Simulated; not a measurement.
The same path of CH4AsO (7 atoms, charge -1, multiplicity 1) was run twice with different band settings. The coordinate that changes most is the height of As2 over the plane of its neighbours.

Computed with an electronic-structure code, RKS PBE-D4/def2-SVP.

Relaxed end points:

```xyz
7
Properties=species:S:1:pos:R:3
C -0.691 0.410 -0.158
As 0.656 -1.158 -0.045
O 1.163 -1.138 1.575
H -0.293 1.264 0.431
H -1.655 0.098 0.303
H -0.885 0.737 -1.205
H 1.705 -0.213 -0.901
```

```xyz
7
Properties=species:S:1:pos:R:3
C -0.538 0.611 -0.094
As 1.263 -0.362 0.214
O 0.925 -1.447 1.475
H -0.687 1.370 0.706
H -1.358 -0.135 -0.012
H -0.593 1.118 -1.084
H 0.987 -1.155 -1.205
```

Common settings: spring 5.0 eV/Å²; optimiser quadratic models (default); start path IDPP; force threshold 0.05 eV/Å; end points relaxed.

| run | movable images | climbing image | iteration limit |
| --- | --- | --- | --- |
| 1 | 9 | yes | 31 |
| 2 | 1 | no | 60 |

Q: What does each run give, and how far can it be trusted?

A: Run 1: converged after 10 iterations, highest image 2.633 eV above the first end. Neighbouring images differ by up to 1.3 eV, so the band resolves the path poorly. A vibrational analysis at the climbing image gives one clearly imaginary mode, 1157i cm⁻¹: a first-order saddle point.
Run 2: converged after 15 iterations, highest image 0.047 eV above the first end. No image climbed, so the highest image needn't sit at the top of the path. A band with more images between the same ends climbed to 2.63 eV, so this one has probably stepped over the top. So few images can step over the top or miss a turn of the path.
Limits of this set-up: an anion without diffuse functions, the dipole of an ion depends on the origin.

Wall time of the runs: PBE-D4/def2-SVP relaxation (2 runs, 7 atoms), 31 to 75 s each; PBE-D4/def2-SVP vibrational analysis, 1.8 min; PBE-D4/def2-SVP path search (2 runs, 7 atoms), 62 s to 6.5 min each. They ran on one thread (processor not recorded). Launch command: `dft run input.yaml --threads 1 --pin off --max-ram 2048MiB --backend cpu --events-out ev --progress --plain --runs-dir out`. The times give a sense of scale, and aren't a controlled comparison. The program was a development build.
